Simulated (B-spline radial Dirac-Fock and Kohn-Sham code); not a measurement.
**Scattering functions of Yb**

System: the free ytterbium atom, [Xe] 4f14 5d2 (an excited configuration).

The computed values come from an atomic code on a B-spline grid: relativistic Hartree-Fock (Dirac-Fock) wave functions, averaged over the configuration. f₀ is the Fourier transform of the spherical electron density, S the Waller-Hartree incoherent function, and s = sin θ/λ. The electron scattering factor follows from the Mott-Bethe formula f_e = 0.023934 Å⁻¹·(Z − f₀)/s².

```
s (Å⁻¹)      f₀       S  f_e (Å)
      0  70.000   0.000        –
   0.05  68.597   1.892   13.431
    0.1  65.942   4.412    9.713
   0.15  62.873   7.006    7.581
    0.2  59.459   9.666    6.307
   0.25  55.896  12.196    5.401
    0.3  52.386  14.550    4.684
   0.35  49.060  16.745    4.091
    0.4  45.977  18.790    3.594
   0.45  43.146  20.685    3.174
    0.5  40.553  22.438    2.819
    0.6  35.975  25.595    2.262
    0.7  32.059  28.419    1.853
    0.8  28.699  31.005    1.545
    0.9  25.841  33.393    1.305
      1  23.446  35.609    1.114
    1.1  21.470  37.682    0.960
    1.2  19.856  39.632    0.833
    1.4  17.452  43.183    0.642
    1.6  15.735  46.238    0.507
    1.8  14.339  48.786    0.411
      2  13.064  50.885    0.341
    2.5  10.120  54.766    0.229
      3   7.789  57.513    0.165
    3.5   6.266  59.620    0.125
      4   5.364  61.289    0.097
      5   4.360  63.741    0.063
      6   3.578  65.404    0.044
```

f₀ starts at the number of electrons, 70, and has fallen to half at s ≈ 0.62 Å⁻¹. The sum of ⟨r²⟩ over the electrons is 92.06 bohr². It fixes the forward electron scattering factor, f_e(0) = (a₀/3)Σ⟨r²⟩ = 16.239 Å.
